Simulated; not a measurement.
Rn+, configuration [Hg] 6p4 6f1 (not the ground configuration).

Calculated with a radial shooting solver on a logarithmic mesh with Libxc functionals: Dirac Kohn-Sham, LDA (Slater exchange, Perdew-Wang correlation), spin-unpolarised, spherical densities, finite nucleus; open shells are shared between the two j in proportion to 2j + 1; Fermi nuclear charge, rms radius 5.6915 fm.

Energy parts (Ry):
total: -47197.1908
kinetic: 55891.1885
electron-nucleus: -120151.0987
Hartree: 17885.2970
exchange-correlation: -822.5776

Orbitals (lengths in bohr, moments of r in powers of bohr):
| orbital | occ. | eigenvalue (Ry) | <r^2> | <r^4> | <1/r> | <r> |
|---|---|---|---|---|---|---|
| 1s1/2 | 2 | -7224.712 | 0.0003158 | 2.793e-07 | 109.1 | 0.01506 |
| 2s1/2 | 2 | -1315.554 | 0.004703 | 0.00003916 | 27.22 | 0.06257 |
| 2p1/2 | 2 | -1266.898 | 0.003280 | 0.00002277 | 27.19 | 0.05104 |
| 2p3/2 | 4 | -1064.956 | 0.004454 | 0.00003894 | 21.08 | 0.06046 |
| 3s1/2 | 2 | -323.4812 | 0.03043 | 0.001404 | 9.959 | 0.1627 |
| 3p1/2 | 2 | -301.1760 | 0.02749 | 0.001203 | 9.878 | 0.1533 |
| 3p3/2 | 4 | -255.5119 | 0.03374 | 0.001782 | 8.269 | 0.1704 |
| 3d3/2 | 4 | -218.8778 | 0.02554 | 0.001150 | 8.174 | 0.1475 |
| 3d5/2 | 6 | -209.3081 | 0.02722 | 0.001291 | 7.828 | 0.1527 |
| 4s1/2 | 2 | -77.95905 | 0.1439 | 0.02979 | 4.252 | 0.3568 |
| 4p1/2 | 2 | -68.09721 | 0.1447 | 0.03088 | 4.146 | 0.3564 |
| 4p3/2 | 4 | -56.59969 | 0.1745 | 0.04469 | 3.588 | 0.3919 |
| 4d3/2 | 4 | -40.53050 | 0.1779 | 0.04939 | 3.400 | 0.3926 |
| 4d5/2 | 6 | -38.38761 | 0.1878 | 0.05495 | 3.278 | 0.4036 |
| 4f5/2 | 6 | -17.38717 | 0.1937 | 0.07013 | 2.975 | 0.4044 |
| 4f7/2 | 8 | -16.86922 | 0.1992 | 0.07408 | 2.929 | 0.4102 |
| 5s1/2 | 2 | -15.96548 | 0.6622 | 0.6229 | 1.825 | 0.7691 |
| 5p1/2 | 2 | -12.37389 | 0.7390 | 0.7936 | 1.710 | 0.8105 |
| 5p3/2 | 4 | -9.94956 | 0.9015 | 1.185 | 1.504 | 0.8952 |
| 5d3/2 | 4 | -4.78617 | 1.273 | 2.562 | 1.252 | 1.055 |
| 5d5/2 | 6 | -4.45772 | 1.358 | 2.926 | 1.207 | 1.090 |
| 6s1/2 | 2 | -2.73982 | 3.670 | 19.63 | 0.7214 | 1.811 |
| 6p1/2 | 1.33333 | -1.84703 | 4.875 | 35.67 | 0.6206 | 2.081 |
| 6p3/2 | 2.66667 | -1.52396 | 6.106 | 55.78 | 0.5461 | 2.330 |
| 6f5/2 | 0.428571 | -0.15738 | 142.9 | 29620 | 0.1471 | 11.05 |
| 6f7/2 | 0.571429 | -0.15578 | 143.9 | 30290 | 0.1486 | 11.06 |

The highest occupied level is 6f7/2 at -2.119 eV. The electron density at the nucleus is 3.744e+06 e/bohr^3. The density falls to 0.001 e/bohr^3 at r = 4.08 bohr.

Time and hardware: the calculation behind this took 0.28 s of wall time on one thread (processor not recorded).
